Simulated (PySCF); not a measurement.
Gas-phase reaction: Si + 4 CH₃OCH₃ + 2 C = Si(OH)₃OCH₃ + 3 C₃H₆ (cyclic)

Computed with PySCF and rigid-rotor harmonic-oscillator thermochemistry at 1 bar. † marks an energy on the PBE0/def2-TZVP geometry and frequencies; other levels use their own. MP2 freezes the core. 6-31G* has spherical d functions here. Open shells (unrestricted): Si (multiplicity 3), C (multiplicity 3); the rest are closed-shell singlets. Spin-orbit splitting is ignored; it lowers the true energy and changes the entropy of Si, C. B3LYP is the form with VWN-RPA correlation. Si(OH)₃OCH₃: computed as isolated molecules; such fragments, hydroxides, amides, oligomers or adducts are transient or little studied in the gas. MP2 isn't extrapolated to the basis-set limit.

B3LYP/6-31G* gives ΔH°(298 K) = -2071 kJ.

Question: What do r2SCAN/def2-TZVP†, MP2/def2-SVP†, ωB97X-V/def2-TZVP† give?

Answer: r2SCAN/def2-TZVP†: -2294 kJ; MP2/def2-SVP†: -2229 kJ; ωB97X-V/def2-TZVP†: -2282 kJ. For scale, ΔH°(298 K) is -2071 kJ at this level, -2288 kJ at ωB97M-V/def2-TZVP†, and runs from -2631 to -1664 kJ over the 18 levels computed († marks an energy on the PBE0/def2-TZVP geometry).
